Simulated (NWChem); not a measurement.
```csv
,SMILES,formula,geometry optimised at
A,O=C(O)[SiH](F)F,CH2F2O2Si,PBE0/def2-SVP
B,FC(F)C[SiH3],C2H6F2Si,PBE0/def2-SVP
C,O=C[SiH2]CF,C2H5FOSi,B3LYP/6-31G* (spherical d)
D,F[Si]1(F)OCO1,CH2F2O2Si,PBE0/def2-SVP
```

Rank by dipole moment, lowest first, as NWChem gives it at PBE0/def2-TZVP. Flexible species stand in one conformer each, which need not be the lowest.

D (1.47 D), B (2.20 D), C (2.63 D), A (2.90 D)
